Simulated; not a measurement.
A set of 12 reactions (redistribution), with CCSD(T)/CBS values in kJ/mol:

```
                                                                                                               reaction      ΔE
                                    `O[Si]([SiH3])(Cl)Cl` + `C=C[O][AlH][F]` → `C=C[Si](O)(Cl)Cl` + `[F][AlH][O][SiH3]`  -192.1
            `[NH2][Al]([NH2])[F]` + `C[N](C)[In]([OH])[O][SiH3]` → `[NH2][Al]([NH2])[O][SiH3]` + `C[N](C)[In]([OH])[F]`    17.0
                         `[OH][GeH2][NH][SiH](O)F` + `O[SiH]([SiH3])Cl` → `[OH][GeH2][SiH3]` + `O[Si@H](F)N[Si@H](O)Cl`   -62.9
                                                                                    `BCC(B)O` + `BC` → `BB` + `BC(O)CC`    38.2
                                                `S=CCB1C[SiH2]1` + `[SiH3][SiH2]I` → `IB1C[SiH2]1` + `[SiH3][SiH2]CC=S`    20.8
                                                   `N[BH][SnH]([F])[Cl]` + `ClC1BC1` → `NBC1BC1` + `[F][SnH]([Cl])[Cl]`  -159.1
                                                     `B[S][GeH3]` + `C=C[Si](N)(F)OC` → `NB[S][GeH3]` + `C=C[SiH](F)OC`   -40.6
                                     `[SiH3][AlH][Cl]` + `[OH][Al]([SH])[CH2]F` → `FC[SiH2][AlH][Cl]` + `[OH][AlH][SH]`   -28.5
                                        `[CH3][AlH][O][SiH2]O` + `N#[C][AlH2]` → `[CH3][AlH][C]#N` + `O[SiH2][O][AlH2]`    -2.4
                                                     `[NH2][AlH][SeH]` + `CNB(C)Cl` → `CB(Cl)[SeH]` + `C[NH][AlH][NH2]`   104.5
                                     `[AlH2][NH][SiH3]` + `F[CH2][GeH2][Cl]` → `[F][AlH][NH][SiH3]` + `[CH3][GeH2][Cl]`  -315.6
`O=C=[N][Sn]([F])([F])[F]` + `C[N](C)[Hf]([F])([Cl])[SeH]` → `[F][Sn]([F])([F])[SeH]` + `C[N](C)[Hf]([F])([Cl])[N]=C=O`   -81.0
```

Computed with an electronic-structure code on PBE0-D4/def2-TZVP structures; ΔE is electronic, products minus reactants. CCSD(T)/CBS adds triple-zeta CCSD(T) − MP2 to the extrapolated MP2 energy (def2 sets, frozen cores). This one scheme is used for every species. Functionals use def2-TZVPP. B3LYP here is the variant with VWN-RPA as its local correlation; programs differ in this. Elements past krypton have def2 core potentials. For Ge, Hf, I, In, Se, Sn outer-core shells are correlated without core-valence functions, which leaves a few kJ/mol of doubt a bond. Scalar relativity is left out up to krypton. One conformer a species, not always the lowest. Close contacts that the SMILES don't draw, and that count in the energies: O···B 1.67 Å in `BC(O)CC`; Al···F 2.02 Å in `FC[SiH2][AlH][Cl]`.

(1) Give the mean, mean absolute and largest difference (level minus CCSD(T)/CBS, kJ/mol) for: r2SCAN-D4, PBE0-D4, B3LYP-D4, ωB97X-V, B2PLYP, PBE, r2SCAN, PBE0, B3LYP, HF/def2-TZVPP, CCSD/def2-TZVPP, HF/def2-QZVPP, HF/CBS(def2), CCSD/CBS(def2). (An estimate is asked.)

The largest T1 diagnostic in the set is 0.016, for `S=CCB1C[SiH2]1` (customary mark 0.02).

CCSD(T)/CBS is a level of theory with its own doubt, and the functionals carry their triple-zeta basis error, so these figures describe this set and don't rank the functionals.

Results:

(1) The calculation gave: 
| level | mean | mean absolute | largest |
| --- | --- | --- | --- |
| r2SCAN-D4 | -0.9 | 4.9 | 15.8 |
| PBE0-D4 | 2.8 | 7.0 | 27.0 |
| B3LYP-D4 | 0.9 | 5.7 | 14.4 |
| ωB97X-V | 1.7 | 4.8 | 15.8 |
| B2PLYP | -0.2 | 2.9 | -7.6 |
| PBE | 3.6 | 11.3 | 41.7 |
| r2SCAN | -0.9 | 5.0 | 16.2 |
| PBE0 | 2.9 | 8.1 | 27.9 |
| B3LYP | 1.3 | 7.5 | 15.6 |
| HF/def2-TZVPP | 2.1 | 11.2 | 23.7 |
| CCSD/def2-TZVPP | 0.9 | 1.6 | 4.7 |
| HF/def2-QZVPP | 1.4 | 11.5 | 24.5 |
| HF/CBS(def2) | 1.3 | 11.5 | 24.6 |
| CCSD/CBS(def2) | 0.2 | 2.1 | 4.7 |

Wall times of runs on species here (5 to 17 atoms): PBE0-D4/def2-TZVPP single point (48 runs), 0.75 to 12 s each on 2 to 4 threads, plus one NVIDIA H100 GPU for 9 of the runs; r2SCAN-D4/def2-TZVPP single point (48 runs), 1.4 to 35 s each on 2 to 4 threads, plus one NVIDIA H100 GPU for 9 of the runs; wB97X-V/def2-TZVPP single point (48 runs), 2.5 to 15 s each on 2 to 4 threads, plus one NVIDIA H100 GPU for 9 of the runs; MP2/def2-QZVPP single point (43 runs), 3.2 to 52 s each on 2 to 4 threads, plus one NVIDIA H100 GPU for 9 of the runs; PBE0-D4/def2-TZVP relaxation (48 runs), 2.6 s to 4.5 min each on 2 to 4 threads, plus one NVIDIA H100 GPU for 9 of the runs; PBE0-D4/def2-TZVP vibrational analysis (35 runs), 17 s to 4.1 min each on 2 to 4 threads, plus one NVIDIA H100 GPU for 3 of the runs. They ran on various AMD EPYC, Arm Neoverse and Intel Xeon processors (where recorded). Some hosts and some GPUs were shared with other jobs. The program was a development build.
